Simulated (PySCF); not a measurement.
**Th(NH2)4: from a saddle point downhill**

PySCF 2.14.0, RKS PBE0, Th Stuttgart RSC 1997 with ECP60, N def2-SVP, H def2-SVP; non-relativistic Hamiltonian with scalar-relativistic core potentials where named; density fitting; no spin-orbit coupling. Relaxed within the symmetry of its start, the geometry (D2d) is

```xyz
13

Th    0.0000    0.0000    0.0000
N     1.1885    1.3714    1.3714
H     1.5399    1.1473    2.3028
H     1.5399    2.3028    1.1473
N    -1.1885   -1.3714    1.3714
H    -1.5399   -1.1473    2.3028
H    -1.5399   -2.3028    1.1473
N     1.1885   -1.3714   -1.3714
H     1.5399   -2.3028   -1.1473
H     1.5399   -1.1473   -2.3028
N    -1.1885    1.3714   -1.3714
H    -1.5399    2.3028   -1.1473
H    -1.5399    1.1473   -2.3028
```

and its lowest harmonic modes are -190, -87, -87, 69, 113, 122 cm⁻¹ (negative: unstable). It was moved along the lowest mode and relaxed again, within the group S4 that the move left.

Task: Where does it end, and how much lower?

Result: In S4, 0.068 eV lower, after 18 steps:
```xyz
13

Th    0.0001    0.0000    0.0000
N     1.2932    1.3424    1.2970
H     2.1242    1.0608    1.8170
H     1.2057    2.3517    1.4176
N    -1.2929   -1.2971    1.3424
H    -1.2058   -1.4174    2.3516
H    -2.1244   -1.8167    1.0608
N     1.2932   -1.3424   -1.2970
H     1.2057   -2.3517   -1.4176
H     2.1242   -1.0608   -1.8170
N    -1.2929    1.2971   -1.3424
H    -2.1244    1.8167   -1.0608
H    -1.2058    1.4174   -2.3516
```

Task: How do the contacts change?

Result: 
```tsv
contact	saddle (Å)	end (Å)
Th1–N2 (NH2)	2.275	2.271
Th1–N5 (NH2)	2.275	2.271
Th1–N8 (NH2)	2.275	2.271
Th1–N11 (NH2)	2.275	2.271
```


Task: Is the end a minimum?

Result: Yes; lowest modes 36, 43, 79, 80, 110, 120 cm⁻¹.

State: singlet.

Timing: 4 timed runs behind this (inputs of 13 atoms) took 63 s to 4.6 min of wall time each, on 4 threads of Arm Neoverse V2. The hosts were shared with other jobs, which can slow a run.
